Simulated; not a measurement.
Reactions of CH$_{5}$FGaNO, SMILES `C[O][Ga]([NH2])[F]`.

Gas-phase electronic energies from the program, PBE0-D4/def2-TZVP geometries. CCSD(T)/CBS is the MP2 limit (def2-TZVPP, def2-QZVPP) plus CCSD(T) − MP2 in def2-TZVPP, frozen cores. This one scheme is used for every species. DFT in def2-TZVPP. For Ga, Ge, Se outer-core shells are correlated without core-valence functions, which leaves a few kJ/mol of doubt a bond. Scalar relativity is left out up to krypton. One conformer a species, not always the lowest.

```csv
reaction,CCSD(T)/CBS(def2) (kJ/mol)
`C[O][Ga]([NH2])[F]` + `F[SiH]([SiH3])Cl` → `[NH2][Ga]([F])[Cl]` + `CO[SiH](F)[SiH3]`,?
`C[O][Ga]([NH2])[F]` + NH₃ → `[NH2][Ga]([NH2])[F]` + CH₃OH,14
`C[O][Ga]([NH2])[F]` + silanol → `[NH2][Ga]([F])[O][SiH3]` + CH₃OH,-20
`C[O][Ga]([NH2])[F]` + `COC(C)(F)F` → `C[O][Ga]([CH3])[F]` + `COC(N)(F)F`,?
`C[O][Ga]([NH2])[F]` + `C=[C](S)[GeH3]` → `[NH2][Ga]([F])[GeH3]` + `C=C(S)OC`,38
`C[O][Ga]([NH2])[F]` + `C[Si]1([SeH])CO1` → `C[O][Ga]([CH3])[NH2]` + `F[Si]1([SeH])CO1`,?
`C[O][Ga]([NH2])[F]` + HCl → `C[O][Ga]([NH2])[Cl]` + H–F,-40
`C[O][Ga]([NH2])[F]` + `FC1BN1` → `[NH2][Ga]([F])[C]1(F)BN1` + CH₃OH,58
`C[O][Ga]([NH2])[F]` + `CSCN` → `C[O][Ga]([NH2])[NH2]` + `CSCF`,67
`C[O][Ga]([NH2])[F]` + `C[O][GeH]([Cl])[O][SiH3]` → `[NH2][Ga]([F])[O][SiH3]` + `C[O][GeH]([Cl])[O]C`,-6
```

(1) Fill in the missing values. (Best estimate.)

Largest T1 diagnostic: 0.014, for `[NH2][Ga]([F])[C]1(F)BN1`.

Answers

(1) The program gave: `C[O][Ga]([NH2])[F]` + `F[SiH]([SiH3])Cl` → `[NH2][Ga]([F])[Cl]` + `CO[SiH](F)[SiH3]`: -68.7 kJ/mol; `C[O][Ga]([NH2])[F]` + `COC(C)(F)F` → `C[O][Ga]([CH3])[F]` + `COC(N)(F)F`: +38.3 kJ/mol; `C[O][Ga]([NH2])[F]` + `C[Si]1([SeH])CO1` → `C[O][Ga]([CH3])[NH2]` + `F[Si]1([SeH])CO1`: -42.0 kJ/mol.

Wall times of runs on species here (2 to 13 atoms): PBE0-D4/def2-TZVPP single point (28 runs), 0.15 to 16 s each on 2 to 4 threads, plus one NVIDIA H100 GPU for 4 of the runs; PBE0-D4/def2-TZVP vibrational analysis (18 runs), 1.2 s to 8.5 min each on 2 to 4 threads, plus one NVIDIA H100 GPU for 3 of the runs. They ran on various AMD EPYC, Arm Neoverse and Intel Xeon processors (where recorded). Some hosts and some GPUs were shared with other jobs. The program was a development build.
